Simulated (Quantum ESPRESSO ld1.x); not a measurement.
The run below uses ld1.x (Quantum ESPRESSO 7.5).

```
 &input
    atom='Cf',
    iswitch=1,
    rel=1,
    dft='REVPBE',
    config='[Kr] 4d10 4f13',
    verbosity='high',
    prefix='ld1',
    max_out_wfc=37,
    file_charge='ld1.rho',
 /
```

Command: `OMP_NUM_THREADS=1 ld1.x < ld1.in > ld1.out`

Output:

```
     Program LD1 v.7.5 starts

     --------------------------- All-electron run ----------------------------

     scalar relativistic calculation

     atomic number is 98.00
     dft =REVPBE   lsd =0 sic =0 latt =0  beta=0.20 tr2=1.0E-14
     Exchange-correlation= REVPBE
                           (   1   4   4   4   0   0   0)
     mesh =2149 r(mesh) =  99.38811 a.u. xmin = -8.00 dx = 0.00800
     1 Ry =  13.60569312 eV, c = 137.03599908

     n l     nl                  e(Ry)          e(Ha)          e(eV)
     1 0     1S 1( 2.00)  -10086.731602364   -5043.365801182-137236.9747958
     2 0     2S 1( 2.00)   -2014.551612744   -1007.275806372 -27409.3710234
     2 1     2P 1( 6.00)   -1649.595284837    -824.797642419 -22443.8872226
     3 0     3S 1( 2.00)    -591.336102933    -295.668051466  -8045.5375490
     3 1     3P 1( 6.00)    -491.448476906    -245.724238453  -6686.4971625
     4 0     4S 1( 2.00)    -224.364556467    -112.182278234  -3052.6353030
     4 1     4P 1( 6.00)    -191.174030552     -95.587015276  -2601.0551928
     3 2     3D 1(10.00)    -414.302817164    -207.151408582  -5636.8769903
     4 2     4D 1(10.00)    -161.364749486     -80.682374743  -2195.4792624
     4 3     4F 1(13.00)    -131.484984267     -65.742492133  -1788.9443462

     final scf error:  5.7E-15 reached in  27 iterations

     Etot =  -64296.900894 Ry,  -32148.450447 Ha, -874803.902328 eV

     Ekin =   78390.145795 Ry,   39195.072898 Ha, 1066552.267554 eV
     Encl = -159029.360671 Ry,  -79514.680335 Ha,-2163704.678833 eV
     Eh   =   17295.172853 Ry,    8647.586427 Ha,  235312.814348 eV
     Exc  =    -952.858872 Ry,    -476.429436 Ha,  -12964.305397 eV

     normalization and overlap integrals

     s(1S/1S) =  1.000000  <r> =   0.0124  <r2> =    0.0002  r(max) =   0.0072
     s(1S/2S) = -0.063852
     s(1S/3S) = -0.027795
     s(1S/4S) = -0.014441
     s(2S/2S) =  1.000000  <r> =   0.0519  <r2> =    0.0032  r(max) =   0.0438
     s(2S/3S) = -0.018569
     s(2S/4S) = -0.009157
     s(2P/2P) =  1.000000  <r> =   0.0493  <r2> =    0.0030  r(max) =   0.0382
     s(2P/3P) = -0.013668
     s(2P/4P) = -0.006489
     s(3S/3S) =  1.000000  <r> =   0.1338  <r2> =    0.0205  r(max) =   0.1238
     s(3S/4S) = -0.006867
     s(3P/3P) =  1.000000  <r> =   0.1396  <r2> =    0.0226  r(max) =   0.1289
     s(3P/4P) = -0.005588
     s(4S/4S) =  1.000000  <r> =   0.2845  <r2> =    0.0912  r(max) =   0.2734
     s(4P/4P) =  1.000000  <r> =   0.3073  <r2> =    0.1070  r(max) =   0.2938
     s(3D/3D) =  1.000000  <r> =   0.1273  <r2> =    0.0189  r(max) =   0.1055
     s(3D/4D) = -0.004140
     s(4D/4D) =  1.000000  <r> =   0.3141  <r2> =    0.1130  r(max) =   0.2961
     s(4F/4F) =  1.000000  <r> =   0.2984  <r2> =    0.1022  r(max) =   0.2503

     ------------------------ End of All-electron run ------------------------
```

Run on one thread of a shared host, so times are rough (Intel(R) Xeon(R) Processor @ 2.60GHz): 0.7 s of CPU time, 0.75 s wall, 27 iterations on 2149 mesh points.
